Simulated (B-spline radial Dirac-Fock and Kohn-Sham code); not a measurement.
# Kohn-Sham estimates against Dirac-Fock for the levels of Bk³³⁺

System: Bk³³⁺, 1s2 2s2 2p6 3s2 3p6 3d10 4s2 4p6 4d10 4f14 5s2 5p2.

The density-functional columns are spherical, spin-unpolarised Dirac-Kohn-Sham results without Breit or QED terms: −ε is minus the orbital energy of the initial state and ΔSCF the difference of two total energies. The reference in the last column comes from Dirac-Fock energy differences between relaxed states, corrected for Breit and QED terms. All numbers are from a radial atomic solver, in eV; a selection of levels is shown. The Kohn-Sham columns are given as differences from the reference. For the 1s level of heavy atoms much of the gap between ΔSCF and the reference is the Breit and QED part, -888.2 eV here; for other levels the error of the functional can be larger.

```
     level  LDA −ε − DF  LDA ΔSCF − DF  Dirac-Fock
    K (1s)        +30.2         +891.0    132608.2
   L1 (2s)       -201.3          -20.1     26311.7
L2 (2p1/2)       -116.5         +117.8     25418.4
L3 (2p3/2)       -171.4           +7.8     20478.9
   M1 (3s)       -137.0          -71.4      7573.2
M2 (3p1/2)       -109.0          -38.5      7168.4
M3 (3p3/2)       -112.2          -51.0      6001.1
M4 (3d3/2)        -86.9          -15.5      5376.7
M5 (3d5/2)        -90.7          -22.2      5149.6
   N1 (4s)        -83.0          -47.6      2734.7
N2 (4p1/2)        -70.2          -34.5      2547.4
N3 (4p3/2)        -69.2          -36.5      2225.9
N4 (4d3/2)        -53.5          -20.3      1931.9
N5 (4d5/2)        -53.5          -21.1      1873.1
N6 (4f5/2)        -34.0           +0.1      1488.2
N7 (4f7/2)        -34.7           -0.9      1472.3
   O1 (5s)        -12.5           +8.0      1277.5
 O2,3 (5p)        -13.6           +5.3      1132.9
```

Values without a named source are computed, but for edge energies of neutral atoms, which are taken from tables.
